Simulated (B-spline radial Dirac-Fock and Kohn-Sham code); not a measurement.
# Scattering functions of Co⁺

System: cobalt as Co⁺, configuration 1s2 2s2 2p6 3s2 3p6 3d8, inside a Watson sphere of charge -1 and radius 2 Å (a model of the Madelung potential; inside it an electron's potential energy is raised by 7.2 eV).

Input file task.json (cfg lists n, l and occupation; rrms is the nuclear radius in fm):

```json
{"items": [{
  "Z": 27,
  "q": 1,
  "cfg": [[1, 0, 2], [2, 0, 2], [2, 1, 6], [3, 0, 2], [3, 1, 6], [3, 2, 8]],
  "A": 59,
  "rrms": 3.7875,
  "watson": [-1, 2.0],
  "do": ["scatter"],
  "s": [0.0, 0.06, 0.07, 0.08, 0.1, 0.12, 0.15, 0.18, 0.21, 0.25, 0.31, 0.37, 0.44, 0.53, 0.64, 0.76, 0.92, 1.1, 1.33, 1.59, 1.91, 2.3, 2.76],
  "pz": [0, 0.1, 0.2, 0.3, 0.4, 0.5, 0.6, 0.8, 1.0, 1.2, 1.4, 1.6, 1.8, 2.0, 2.5, 3.0, 4.0, 5.0, 7.0, 10.0, 15.0, 20.0, 30.0, 40.0, 60.0, 100.0],
  "hv_scatter": [8047.8, 10000, 17479.3, 30000, 50000, 100000, 200000, 1000000]
}]}
```

Command: `python xray_run.py task.json out`

Level of theory: relativistic Hartree-Fock (Dirac-Fock) wave functions, averaged over the configuration; an atomic code on a B-spline grid. f₀ is the Fourier transform of the spherical electron density, S the Waller-Hartree incoherent function, and s = sin θ/λ.

| s (Å⁻¹) | f₀ | S |
| --- | --- | --- |
| 0 | 26.000 | 0.000 |
| 0.06 | 25.488 | 0.620 |
| 0.07 | 25.310 | 0.829 |
| 0.08 | 25.109 | 1.060 |
| 0.1 | 24.642 | 1.578 |
| 0.12 | 24.102 | 2.149 |
| 0.15 | 23.183 | 3.059 |
| 0.18 | 22.173 | 3.983 |
| 0.21 | 21.111 | 4.886 |
| 0.25 | 19.668 | 6.031 |
| 0.31 | 17.555 | 7.614 |
| 0.37 | 15.604 | 9.057 |
| 0.44 | 13.610 | 10.591 |
| 0.53 | 11.527 | 12.350 |
| 0.64 | 9.657 | 14.176 |
| 0.76 | 8.282 | 15.777 |
| 0.92 | 7.140 | 17.384 |
| 1.1 | 6.321 | 18.703 |
| 1.33 | 5.503 | 19.976 |
| 1.59 | 4.639 | 21.108 |
| 1.91 | 3.661 | 22.183 |
| 2.3 | 2.722 | 23.108 |
| 2.76 | 2.004 | 23.811 |

f₀ starts at the number of electrons, 26, and has fallen to half at s ≈ 0.47 Å⁻¹. The sum of ⟨r²⟩ over the electrons is 19.81 bohr².

Values without a named source are computed, but for edge energies of neutral atoms, which are taken from tables.
